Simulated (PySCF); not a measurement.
C2H8OSi (SMILES CC[SiH2]O), singlet, geometry from GFN2-xTB; PBE/6-31G, TDA run with PySCF.

A correct input:

PySCF was given this input:
```python
from pyscf import gto, scf, dft, tdscf

mol = gto.M(
    atom='''
Si    0.765803    0.503653    0.245233
O     1.486686   -0.943796    0.061983
C    -0.949976    0.551565   -0.583740
C    -1.922090   -0.487442   -0.029900
H     1.713579    1.385310   -0.420576
H     0.600238    0.803395    1.672102
H     1.046546   -1.757702    0.291326
H    -0.846948    0.396634   -1.659715
H    -1.387699    1.542474   -0.459851
H    -2.059611   -0.355091    1.041659
H    -2.897132   -0.403768   -0.508357
H    -1.551300   -1.496764   -0.203875
''',
    basis='6-31g',
    charge=0,
    spin=0,
    verbose=3,
)

mf = dft.RKS(mol)
mf.xc = 'pbe'
mf.kernel()
td = mf.TDA()
td.nstates = 5
td.kernel()
td.analyze()
```

It converges to -445.31250 Eh.

Edit:
```diff
 td = mf.TDA()
-td.nstates = 5
+td.nstate = 5
 td.kernel()
```

What does the program do after this edit?

td.nstate is no attribute, so the default of three states ran. The run ends without an error and gives excitation energies of 6.53, 7.17, 7.98 eV, where the correct input gives 6.53, 7.17, 7.98, 8.29, 8.43 eV.

Edit:
```diff
 ''',
-    basis='6-31g',
+    basis='sto-3g',
     charge=0,
```

Predict the outcome of the edited job.

A minimal basis was used for excited states. The run ends without an error and gives excitation energies of 9.45, 9.75, 10.48, 10.55, 10.97 eV, where the correct input gives 6.53, 7.17, 7.98, 8.29, 8.43 eV.

Edit:
```diff
 td.nstates = 5
+td.max_cycle = 1
 td.kernel()
```

What happens when this is run?

td.max_cycle is too small. The run doesn't converge: `TD-SCF states [0, 1, 2, 3, 4] not converged.`.
